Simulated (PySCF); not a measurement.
PySCF input (M06-2X/def2-TZVPD):

```python
from pyscf import gto, scf, dft

mol = gto.M(
    atom='''
    C    -0.97869676   -0.02312708   -0.11952143
    F    -1.53614924   -0.66730619    0.88977126
    F    -1.44889541    1.20920506   -0.18780349
    Br    0.93535950   -0.13538078   -0.16001661
    ''',
    basis='def2-tzvpd',
    charge=0,
    spin=1,
    verbose=4,
)

mf = dft.UKS(mol, xc='m062x').density_fit(auxbasis='def2-universal-jkfit')
mf.grids.level = 4
mf.conv_tol = 1e-9
mf.max_cycle = 100
mf.max_memory = 1500
mf.kernel()
if not mf.converged:
    mf = mf.newton()
    mf.kernel(mf.make_rdm1())
for _ in range(2):
    mo, _, stable, _ = mf.stability(return_status=True)
    if stable:
        break
    mf.kernel(mf.make_rdm1(mo, mf.mo_occ))
mf.analyze()
```

Part of the output, from the end of the SCF through the first 104 orbital energies:

```
Extra cycle  E= -2811.93344816797  delta_E= -1.55e-11  |g|= 1e-05  |ddm|= 1.3e-05
converged SCF energy = -2811.93344816797  <S^2> = 0.75411106  2S+1 = 2.0041068
uhf_internal: lowest eigs of H = [0.31885947 0.35422832 0.37745239]
<class 'pyscf.df.df_jk.DFUKS'> wavefunction is stable in the internal stability analysis
**** SCF Summaries ****
Total Energy =                       -2811.933448167969800
Nuclear Repulsion Energy =             242.797600780001432
One-electron Energy =                -4394.819639519912016
Two-electron Energy =                 1340.088590571940813
Two-electron Coulomb Energy =         1457.711126345934645
DFT Exchange-Correlation Energy =     -117.622535773993832
HOMO-LUMO gap [eV] =                     6.820785260834869
**** MO energy ****
                             alpha | beta                alpha | beta
MO #1   energy= -485.409786341226  | -485.409147927863  occ= 1 | 1
MO #2   energy= -63.3940848059071  | -63.3937313204132  occ= 1 | 1
MO #3   energy= -57.2139320347217  | -57.2131061330952  occ= 1 | 1
MO #4   energy= -57.2112417850628  | -57.2107919363125  occ= 1 | 1
MO #5   energy= -57.2109486659547  | -57.2106566073097  occ= 1 | 1
MO #6   energy= -25.3142841764429  | -25.3113761881108  occ= 1 | 1
MO #7   energy= -25.3142706186353  | -25.3113586063219  occ= 1 | 1
MO #8   energy= -10.7807382513464  | -10.7693558577093  occ= 1 | 1
MO #9   energy= -9.06047554309693  | -9.05962379188115  occ= 1 | 1
MO #10  energy= -6.8852716119228   | -6.88367468433018  occ= 1 | 1
MO #11  energy= -6.87570823078204  | -6.8746147918797   occ= 1 | 1
MO #12  energy= -6.87491126518888  | -6.87453785678625  occ= 1 | 1
MO #13  energy= -2.91860267964948  | -2.91777967553166  occ= 1 | 1
MO #14  energy= -2.91539665678575  | -2.91439063621899  occ= 1 | 1
MO #15  energy= -2.91476456939607  | -2.91416506019724  occ= 1 | 1
MO #16  energy= -2.90610332600485  | -2.90562797399902  occ= 1 | 1
MO #17  energy= -2.90609389505721  | -2.90562697171952  occ= 1 | 1
MO #18  energy= -1.47011135729593  | -1.45969268819783  occ= 1 | 1
MO #19  energy= -1.40715702552116  | -1.39864409743029  occ= 1 | 1
MO #20  energy= -0.931463710198322 | -0.917295009778201 occ= 1 | 1
MO #21  energy= -0.80070000088876  | -0.782341800168901 occ= 1 | 1
MO #22  energy= -0.700749608727822 | -0.689558680357847 occ= 1 | 1
MO #23  energy= -0.668051873877498 | -0.649722347313167 occ= 1 | 1
MO #24  energy= -0.658417786794203 | -0.629603165353967 occ= 1 | 1
MO #25  energy= -0.588457917454222 | -0.567908480873461 occ= 1 | 1
MO #26  energy= -0.558199317367279 | -0.553738258471343 occ= 1 | 1
MO #27  energy= -0.513253345768353 | -0.490351620556709 occ= 1 | 1
MO #28  energy= -0.405089293654076 | -0.389477738469609 occ= 1 | 1
MO #29  energy= -0.387849110520755 | -0.385314326202022 occ= 1 | 1
MO #30  energy= -0.317976297292127 | -0.0673170601690458 occ= 1 | 0
MO #31  energy= -0.00136243291796776 | 0.0081534153349648 occ= 0 | 0
MO #32  energy= 0.0190167452584622 | 0.0232223223774353 occ= 0 | 0
MO #33  energy= 0.033244897687022  | 0.0350821975418156 occ= 0 | 0
MO #34  energy= 0.0342995890205243 | 0.0364555257844983 occ= 0 | 0
MO #35  energy= 0.036267933479676  | 0.0435160506857933 occ= 0 | 0
MO #36  energy= 0.0721702517256421 | 0.0751294837808234 occ= 0 | 0
MO #37  energy= 0.0881504220529386 | 0.090648546955004  occ= 0 | 0
MO #38  energy= 0.0911515804809499 | 0.0947284741408461 occ= 0 | 0
MO #39  energy= 0.106764117803098  | 0.109316801516505  occ= 0 | 0
MO #40  energy= 0.111939845030956  | 0.110621404502889  occ= 0 | 0
MO #41  energy= 0.139610105747471  | 0.140453681290966  occ= 0 | 0
MO #42  energy= 0.148684987890841  | 0.146940734056291  occ= 0 | 0
MO #43  energy= 0.163978543674328  | 0.164269666437766  occ= 0 | 0
MO #44  energy= 0.165243075131562  | 0.16960648601919   occ= 0 | 0
MO #45  energy= 0.177708122721117  | 0.184819669575667  occ= 0 | 0
MO #46  energy= 0.185124439967606  | 0.189579548419868  occ= 0 | 0
MO #47  energy= 0.222809199446208  | 0.217004312996974  occ= 0 | 0
MO #48  energy= 0.240037325204171  | 0.238465459030335  occ= 0 | 0
MO #49  energy= 0.241571294302098  | 0.239829671332288  occ= 0 | 0
MO #50  energy= 0.293070218411779  | 0.276358559760524  occ= 0 | 0
MO #51  energy= 0.298075302212375  | 0.287121491502699  occ= 0 | 0
MO #52  energy= 0.302566847367512  | 0.295711887498611  occ= 0 | 0
MO #53  energy= 0.327727373635861  | 0.324839168157904  occ= 0 | 0
MO #54  energy= 0.341345516114348  | 0.331943508780338  occ= 0 | 0
MO #55  energy= 0.353911547874523  | 0.349459328341675  occ= 0 | 0
MO #56  energy= 0.368426773217859  | 0.364240904675024  occ= 0 | 0
MO #57  energy= 0.377853391743338  | 0.373017286798158  occ= 0 | 0
MO #58  energy= 0.415927453131566  | 0.406330877250639  occ= 0 | 0
MO #59  energy= 0.428129935122871  | 0.42462550352374   occ= 0 | 0
MO #60  energy= 0.441399851680274  | 0.44075106823338   occ= 0 | 0
MO #61  energy= 0.44811016217394   | 0.442104812533503  occ= 0 | 0
MO #62  energy= 0.462417658863001  | 0.46453804866238   occ= 0 | 0
MO #63  energy= 0.484301747042188  | 0.477698724944052  occ= 0 | 0
MO #64  energy= 0.486347649922653  | 0.486983883736374  occ= 0 | 0
MO #65  energy= 0.496463424072987  | 0.497570983042726  occ= 0 | 0
MO #66  energy= 0.529492932734266  | 0.524537058504691  occ= 0 | 0
MO #67  energy= 0.558689087236344  | 0.560885210649627  occ= 0 | 0
MO #68  energy= 0.563905219769696  | 0.567782830605139  occ= 0 | 0
MO #69  energy= 0.614431256148995  | 0.608583028846959  occ= 0 | 0
MO #70  energy= 0.630576560631484  | 0.630727135966532  occ= 0 | 0
MO #71  energy= 0.658991426547361  | 0.655151813297432  occ= 0 | 0
MO #72  energy= 0.664704874094568  | 0.665177516903601  occ= 0 | 0
MO #73  energy= 0.697338189337103  | 0.694056853285552  occ= 0 | 0
MO #74  energy= 0.707949619287335  | 0.704684477321943  occ= 0 | 0
MO #75  energy= 0.722383626525479  | 0.716560675576389  occ= 0 | 0
MO #76  energy= 0.737810242931084  | 0.733572766184405  occ= 0 | 0
MO #77  energy= 0.796592617598695  | 0.793760209742312  occ= 0 | 0
MO #78  energy= 0.81742004335266   | 0.815601210895091  occ= 0 | 0
MO #79  energy= 0.914199565626479  | 0.916935558120893  occ= 0 | 0
MO #80  energy= 0.934890954350519  | 0.943187758583327  occ= 0 | 0
MO #81  energy= 0.950959635189258  | 0.955448060602953  occ= 0 | 0
MO #82  energy= 0.983996377521385  | 0.987013500186971  occ= 0 | 0
MO #83  energy= 1.00834058768291   | 1.00963695798201   occ= 0 | 0
MO #84  energy= 1.09349518933684   | 1.09533471807187   occ= 0 | 0
MO #85  energy= 1.11703861250511   | 1.11607529084939   occ= 0 | 0
MO #86  energy= 1.14466614055969   | 1.14341442072195   occ= 0 | 0
MO #87  energy= 1.17171084132266   | 1.17361947923071   occ= 0 | 0
MO #88  energy= 1.19839133006495   | 1.19504471352962   occ= 0 | 0
MO #89  energy= 1.22661906396091   | 1.2294616666638    occ= 0 | 0
MO #90  energy= 1.24974983028665   | 1.24856273166572   occ= 0 | 0
MO #91  energy= 1.28061636193413   | 1.27965117228783   occ= 0 | 0
MO #92  energy= 1.33900835050793   | 1.3394154206683    occ= 0 | 0
MO #93  energy= 1.49008903880601   | 1.49850032671492   occ= 0 | 0
MO #94  energy= 1.50622898867628   | 1.51274232301416   occ= 0 | 0
MO #95  energy= 1.52036481146092   | 1.52287307112943   occ= 0 | 0
MO #96  energy= 1.52409055070301   | 1.52932286803622   occ= 0 | 0
MO #97  energy= 1.52895324716636   | 1.53240550157781   occ= 0 | 0
MO #98  energy= 1.54972898118816   | 1.55920921517795   occ= 0 | 0
MO #99  energy= 1.5562088105339    | 1.55952050342285   occ= 0 | 0
MO #100 energy= 1.56689506834231   | 1.57831803121523   occ= 0 | 0
MO #101 energy= 1.63569668081583   | 1.65629798575819   occ= 0 | 0
MO #102 energy= 1.70529371982229   | 1.708623820171     occ= 0 | 0
MO #103 energy= 1.72039774500062   | 1.72666754852694   occ= 0 | 0
MO #104 energy= 1.74515636179642   | 1.74935274145348   occ= 0 | 0
```
